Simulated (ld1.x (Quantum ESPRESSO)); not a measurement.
# radium (Ra): PAW pseudisation with revPBE, scalar-relativistic reference atom.

- Element: radium (Ra)
- Generator: ld1.x (Quantum ESPRESSO) 7.5
- Type: PAW
- Functional: revPBE
- Relativity: scalar-relativistic
- Frozen core: [Xe] 4f14 5d10
- Valence charge: 10
- Reference configuration: 6s2 6p6 6d0 7s1 7p0 (charge +1)
- Partial waves: 6s (bound): rcut 2.15, rcutus 2.75 bohr; 7s (bound): rcut 2.15, rcutus 2.75 bohr; 6p (bound): rcut 3.45, rcutus 3.95 bohr; 7p (bound, empty): rcut 3.45, rcutus 3.95 bohr; 6d (bound, empty): rcut 2.80, rcutus 3.90 bohr; 6d channel at 2.1 Ry: rcut 2.80, rcutus 3.90 bohr
- Local potential: all-electron potential smoothed inside 3.75 bohr (lloc = -2)
- Core correction: a·sin(br)/r model core, default radius (core density twice the valence density)
- Augmentation charge: BESSEL, radius 2.10 bohr

* Cutoffs needed: 8 Ry and 12 Ry (the cutoffs (Ry, on a coarse ladder) from which the occupation-weighted sum of valence levels, in a spherical-Bessel basis at the reference potential, stays within 10 and 1 mRy of its value at 400 Ry)
* Ghost test: no extra level below or beside the all-electron valence levels (s, p, d, f tested) (spherical-Bessel basis up to 400 Ry, 20 bohr box)
* Configuration tests: test run stopped at test 7 of 7 (negative rho), 1 before it not solved; not counted: 6s2 6p5 6d0 7s2 7p0 (solver errors, printed error -377 eV)
* Lowest eigenvalue of the overlap operator: 0.09 (p channel)

Cost: the run behind this took 2.9 s (wall time) on one thread (processor not recorded).
